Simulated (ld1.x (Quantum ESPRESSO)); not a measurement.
## Building the TM potential for Fr (Z = 87) (BP86, scalar-relativistic).

ld1.x (Quantum ESPRESSO) 7.5 input, shortened:

```
&input
   title='Fr', zed=87., rel=1, dft='BP', iswitch=3,
   config='[Rn] 6d0 7s0.5 7p0'
 /
 &inputp
   pseudotype=2, tm=.true., lloc=-1, rcloc=3.80,
   nlcc=.true., new_core_ps=.true., rcore=1.50
 /
3
7S  1  0   0.50   0.00  3.15  3.15  0.0
7P  2  1   0.00   0.00  3.50  3.50  0.0
6D  3  2   0.00   0.00  3.95  3.95  0.0
 &test
   configts(1)='6d0 7s0.5 7p0'
 /
```

Task: Does the generator finish with these settings?

Result: Yes, a potential is produced and its reference levels are reproduced.

Task: Estimate the cutoffs (Ry, on a coarse ladder) from which the occupation-weighted sum of valence levels, in a spherical-Bessel basis at the reference potential, stays within 10 and 1 mRy of its value at 400 Ry.

Result: 6 Ry and 8 Ry. The cutoffs count occupied waves only; the empty 7p level needs 21 Ry at the loose tolerance.

Task: What does a ghost test show?

Result: Ghost states, extra bound levels that the all-electron valence spectrum of the same l lacks: p at -44.0 eV, s at -5.9 eV. A true bound ghost makes a file unfit for plane-wave use.

Its largest configuration-test error is -4.1 meV (6d1 7s0 7p0). 2 of 4 tests not solved or not reliable. Not counted: 6d0 7s1 7p0 (pseudo-atom not self-consistent, printed error +706 meV); 6d0.5 7s0.5 7p0 (pseudo-atom not self-consistent, printed error +22 meV).

Time and hardware: the calculation behind this took 2.8 s of wall time on one thread (processor not recorded).
